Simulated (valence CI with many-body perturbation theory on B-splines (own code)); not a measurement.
Values are calculated unless marked as measured or tabulated.
Pa LX: what the settings do

Method: configuration interaction combined with many-body perturbation theory (CI+MBPT): four valence electrons over a frozen Dirac-Fock core [Ar] 3d10, a basis of 6 s, 6 p, 5 d, 3 f, 1 g functions for each j, with the one-electron correlation potential Σ1, the two-electron term Σ2, the three-electron term Σ3, Breit, model QED; selected CI, second order for the rest, scaled by the run's own slope (own B-spline code, finite nucleus).

The last digits are not significant, and no measured levels were compared; by estimate large intervals hold to a few tenths of a per cent, small ones and those within an open d or f shell to about a per cent.

The reference run has the lowest level (4s^2 4p1/2^2) J=0 and an ionisation energy of 4078.85 eV. Its largest variational space holds 10000 state functions.

Levels are named by their leading jj configuration (3d3/2^4 stands for four electrons in 3d with j = 3/2), which in mixed levels can hold well under half, so a name can repeat and another be missing.

Changed runs:
A. factor on the speed of light 1 → 10; QED terms on → off; Davidson tolerance 2e-05 → 0.0003
B. correlating orbitals by l 3 3 3 2 1 → 2 5 4 3 1
C. orbitals per symmetry with explicit Σ2 and valence Breit (the others get mean screening factors) 5 → 1; QED terms on → off
D. logarithmic knot step 0.27 → 1.1 (bad on purpose)

Excitation energies of the reference run in cm⁻¹, and shifts in cm⁻¹:

```tsv
Level	Reference	A	B	C	D
(4s^2 4p1/2 4p3/2) J=1	2318780	-2311525	+38	-1378	+5605
(4s^2 4p1/2 4p3/2) J=2	2364660	-2346859	+24	-1372	+5572
(4s 4p1/2^2 4p3/2) J=2	3478110		-137	+21621	-11218
(4s 4p1/2^2 4p3/2) J=1	3634990	-2693449	-128	+20948	-10962
(4s^2 4p1/2 4d3/2) J=2	4047010		+59	+4281	-3434
(4s^2 4p1/2 4d3/2) J=1	4255210		+40	+5115	-3819
(4s^2 4p1/2 4d5/2) J=2	4638640		+65	+3376	-3254
(4s^2 4p1/2 4d5/2) J=3	4649570		+58	+3138	-3143
(4s^2 4p3/2^2) J=2	4719180	-4635441	+58	-2600	+11062
(4s^2 4p3/2^2) J=0	4818790	-4631818	+34	-2569	+11033
(4s 4p1/2^2 4d3/2) J=1	5219630		-108	+27445	-20286
(4s 4p1/2^2 4d3/2) J=2	5262790		-109	+27391	-20276
Ionisation energy (eV)	4078.85	-362.65	+0.011	+0.34	-0.17
```

A blank means that the level has no clear partner in that run.

Cost: 5 timed runs behind this needed 19 to 30 s of wall time each (median 25 s), on one thread of Arm Neoverse V1. The hosts were shared with other jobs, which can slow a run.
